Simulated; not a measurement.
The numbers below are computed, except where a source is named.
Species: Ds I. Configuration: [Rn] 5f14 6d9 7s1 (a chosen configuration; the ground configuration is not known).

Level of theory: Dirac Kohn-Sham, PBE, spin-unpolarised, spherical densities, finite nucleus; open shells are shared between the two j in proportion to 2j + 1; Fermi nuclear charge, rms radius 6.05 fm (estimated from 0.836 A^(1/3) + 0.57 fm) (a radial shooting solver on a logarithmic mesh with Libxc functionals).

Energy parts (hartree):
part                        energy
total                  -45061.9090
kinetic                 63027.0026
electron-nucleus      -123601.9132
Hartree                 16190.6063
exchange-correlation     -677.6046

Orbitals (lengths in bohr, moments of r in powers of bohr; <r^-3> diverges for s and p1/2; r(max) is where P^2 peaks):
| orbital | occ. | eigenvalue (hartree) | <r^4> | <r^-3> | r(max) |
|---|---|---|---|---|---|
| 1s1/2 | 2 | -6695.405 | 7.021e-08 | - | 0.005544 |
| 2s1/2 | 2 | -1347.929 | 8.527e-06 | - | 0.03588 |
| 2p1/2 | 2 | -1312.741 | 4.481e-06 | - | 0.02368 |
| 2p3/2 | 4 | -953.1722 | 0.00001274 | 69090 | 0.03533 |
| 3s1/2 | 2 | -358.9667 | 0.0003064 | - | 0.1030 |
| 3p1/2 | 2 | -341.6903 | 0.0002478 | - | 0.09384 |
| 3p3/2 | 4 | -255.1461 | 0.0005259 | 18610 | 0.1165 |
| 3d3/2 | 4 | -227.8868 | 0.0003176 | 3368 | 0.08817 |
| 3d5/2 | 6 | -212.7517 | 0.0003852 | 2277 | 0.09375 |
| 4s1/2 | 2 | -101.1699 | 0.005782 | - | 0.2282 |
| 4p1/2 | 2 | -92.74191 | 0.005585 | - | 0.2225 |
| 4p3/2 | 4 | -68.27970 | 0.01069 | 5407 | 0.2640 |
| 4d3/2 | 4 | -55.10239 | 0.01020 | 953.7 | 0.2501 |
| 4d5/2 | 6 | -51.07283 | 0.01195 | 622.0 | 0.2609 |
| 4f5/2 | 6 | -33.75839 | 0.009955 | 168.1 | 0.2139 |
| 4f7/2 | 8 | -32.58242 | 0.01072 | 152.8 | 0.2185 |
| 5s1/2 | 2 | -25.51026 | 0.08550 | - | 0.4561 |
| 5p1/2 | 2 | -21.78369 | 0.09399 | - | 0.4608 |
| 5p3/2 | 4 | -14.90037 | 0.1798 | 1513 | 0.5397 |
| 5d3/2 | 4 | -9.45741 | 0.2442 | 239.0 | 0.5597 |
| 5d5/2 | 6 | -8.47223 | 0.2897 | 152.4 | 0.5824 |
| 6s1/2 | 2 | -4.30102 | 1.608 | - | 0.9143 |
| 6p1/2 | 2 | -3.00625 | 2.227 | - | 0.9643 |
| 5f5/2 | 6 | -2.12838 | 0.7236 | 29.22 | 0.6348 |
| 5f7/2 | 8 | -1.93155 | 0.8064 | 26.00 | 0.6478 |
| 6p3/2 | 4 | -1.66572 | 5.333 | 271.3 | 1.164 |
| 7s1/2 | 1 | -0.29503 | 104.3 | - | 2.228 |
| 6d3/2 | 3.6 | -0.26835 | 30.19 | 23.01 | 1.443 |
| 6d5/2 | 5.4 | -0.17985 | 49.49 | 12.91 | 1.543 |

The highest occupied level is 6d5/2 at -4.894 eV. The density falls to 0.001 e/bohr^3 at r = 4.46 bohr.

Time and hardware: the run behind this took 0.21 s on one thread (processor not recorded).
